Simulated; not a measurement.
Results of a calculation; reference values are marked as such.
All-electron atom: Se II in [Ar] 3d10 4s2 4p1 4f2 (not the ground configuration). Code: a radial shooting solver on a logarithmic mesh with Libxc functionals. Model: scalar-relativistic Kohn-Sham, B86b exchange with PBE correlation, spin-polarised, spherical densities, finite nucleus; open shells are filled with parallel spins first; Fermi nuclear charge, rms radius 4.14 fm.

X-ray form factor f0, the Fourier transform of the density (f0(0) = 33):

sin(theta)/lambda (1/angstrom)  f0 (electrons)
0.05                                    31.511
0.1                                     29.676
0.15                                    28.297
0.2                                     26.743
0.25                                    25.078
0.3                                     23.439
0.4                                     20.391
0.5                                     17.658
0.6                                     15.225
0.8                                     11.354
1                                        8.825
1.25                                     7.044
1.5                                      6.063
2                                        4.768

Run time: the run behind this took 0.2 s of wall time on one thread (processor not recorded).
